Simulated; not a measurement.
CH$_{6}$BNSi, relaxed with RKS PBE-D4/def2-SVP in the Gaussian-basis code of the program from a rough embedded geometry. The force threshold is 0.03 eV/Å; the program also tests the step.

Charge 0, multiplicity 1. The bonds changed during the relaxation, so this is another structure than the one it started from.

Start:

```xyz
10

N     0.920   -0.684   -0.900
C    -0.013   -0.512    0.117
B     0.431    0.611    1.145
Si   -1.176    0.803   -0.182
H     0.503   -1.198   -1.727
H     1.736   -1.309   -0.582
H    -0.460   -1.471    0.539
H     1.069    0.942    2.025
H    -0.668    1.886   -1.068
H    -2.342    0.931    0.634
```

```csv
step,energy (eV),largest force (eV/Å),largest move (Å)
1,-11161.6115,3.701,0.000
2,-11162.2256,1.541,0.105
3,-11162.4838,0.714,0.193
4,-11162.5339,0.450,0.200
5,-11162.5891,0.246,0.169
6,-11162.6187,0.537,0.152
7,-11162.6453,0.325,0.047
8,-11162.6887,0.298,0.186
9,-11162.7575,1.306,0.195
10,-11162.9713,2.233,0.194
11,-11163.3584,2.150,0.195
12,-11163.5004,3.286,0.195
13,-11163.5884,1.330,0.200
14,-11163.7038,0.270,0.194
15 (rejected),-11163.6742,0.284,0.200
16,-11163.7147,0.039,0.041
17,-11163.7150,0.012,0.009
```

End:

```xyz
10

N     0.972   -0.585   -0.481
C    -0.375   -0.713    0.141
B     0.636    0.396    0.720
Si   -1.046    1.033   -0.073
H     1.059   -0.321   -1.475
H     1.635   -1.336   -0.247
H    -0.716   -1.724    0.412
H     1.376    0.480    1.674
H    -1.308    1.507   -1.486
H    -2.232    1.263    0.814
```

Run time 22 s (2 threads of an AMD EPYC 7B13 on a shared host); peak host memory 0.16 GiB.
